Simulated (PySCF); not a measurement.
Choosing a molecule for a target property.

All species are isolated and taken at one optimised geometry, non-relativistic unless stated; the electronic structure was computed with PySCF and density fitting.

Dipoles, sizes and rotational constants follow the conformer. The torsions of the flexible species, by atom-mapped SMILES:
- `[CH3:1][CH2:2][C@@H:3]([CH3:4])[Si@H:5]([NH2:6])[NH:7][CH3:8]`: C1–C2–C3–C4 177°, C2–C3–Si5–N6 -52°, C3–Si5–N7–C8 -64°, H–N6–Si5–C3 54°, H–N6–Si5–C3 -173°
- `[F:1][CH2:2][Si:3]1([CH:4]2[CH2:5][CH2:6]2)[SiH2:7][SiH2:8][SiH2:9]1`: F1–C2–Si3–C4 69°, C2–Si3–C4–C5 115°
- `[CH3:1][C:2]#[C:3][Si@@H:4]([CH2:5][SiH3:6])[Si@@H:7]([F:8])[SiH3:9]`: C3–Si4–C5–Si6 -170°, C3–Si4–Si7–F8 134°
- `[CH3:1][O:2][C@:3]([CH3:4])([F:5])[C:6]([F:7])([F:8])[F:9]`: C1–O2–C3–C4 180°, O2–C3–C6–F7 -166°
- `[CH3:1]/[C:2](=[C:3](\[SiH3:4])[CH2:5][Cl:6])[CH:7]([Cl:8])[Cl:9]`: C2–C3–C5–Cl6 75°, C1–C2–C7–Cl8 -77°
- `[CH2:1]=[CH:2][C@:3]1([C:4](=[CH2:5])[CH3:6])[CH2:7][SiH2:8]1`: C1–C2–C3–C4 168°, C2–C3–C4–C5 -108°

(1) Wanted: smallest rotational constant above 1.1 GHz (GFN2-xTB) and HOMO–LUMO gap above 7 eV (PBE0/pcSseg-1), at GFN2-xTB geometries. Which candidate meets both?
A. `CC[C@@H](C)[Si@H](N)NC`
B. `CO[C@](C)(F)C(F)(F)F`
C. `FC[Si]1(C2CC2)[SiH2][SiH2][SiH2]1`
D. `ClC(Cl)/C(C)=C(\CCl)[SiH3]`
E. `CC#C[Si@@H](C[SiH3])[Si@@H](F)[SiH3]`

(2) Wanted: HOMO energy above -6.3 eV (PBE0/pcSseg-1) and dipole moment below 1 D (PBE0/pcSseg-1), at GFN2-xTB geometries. Which candidate meets both?
A. `C/C(=C(\[SiH3])CCl)C(Cl)Cl`
B. `[C@@]1([SiH2]C1)(C(=C)C)C=C`
C. `CC[C@@H](C)[Si@H](N)NC`
D. `FC[Si]1(C2CC2)[SiH2][SiH2][SiH2]1`
E. `C(F)([C@@](C)(F)OC)(F)F`

## Answers

(1) B. Computed values:
```csv
species,smallest rotational constant,HOMO–LUMO gap
CC#C[Si@@H](C[SiH3])[Si@@H](F)[SiH3],0.369 GHz,6.25 eV
ClC(Cl)/C(C)=C(\CCl)[SiH3],0.471 GHz,6.10 eV
FC[Si]1(C2CC2)[SiH2][SiH2][SiH2]1,0.531 GHz,5.77 eV
CC[C@@H](C)[Si@H](N)NC,0.931 GHz,7.34 eV
CO[C@](C)(F)C(F)(F)F,1.349 GHz,10.65 eV
```

(2) B. Computed values:
```
                          species  HOMO energy  dipole moment
          C(F)([C@@](C)(F)OC)(F)F     -8.79 eV         1.36 D
       C/C(=C(\[SiH3])CCl)C(Cl)Cl     -7.77 eV         2.25 D
FC[Si]1(C2CC2)[SiH2][SiH2][SiH2]1     -7.40 eV         1.53 D
           CC[C@@H](C)[Si@H](N)NC     -6.36 eV         0.38 D
      [C@@]1([SiH2]C1)(C(=C)C)C=C     -6.16 eV         0.82 D
```

Timing: 6 timed runs behind this (PBE0/pcSseg-1 NMR shielding; inputs of 15 to 24 atoms) took 34 s to 1.7 min of wall time each (median 85 s), on one thread of various Arm Neoverse processors. The hosts were shared, so the times are rough.
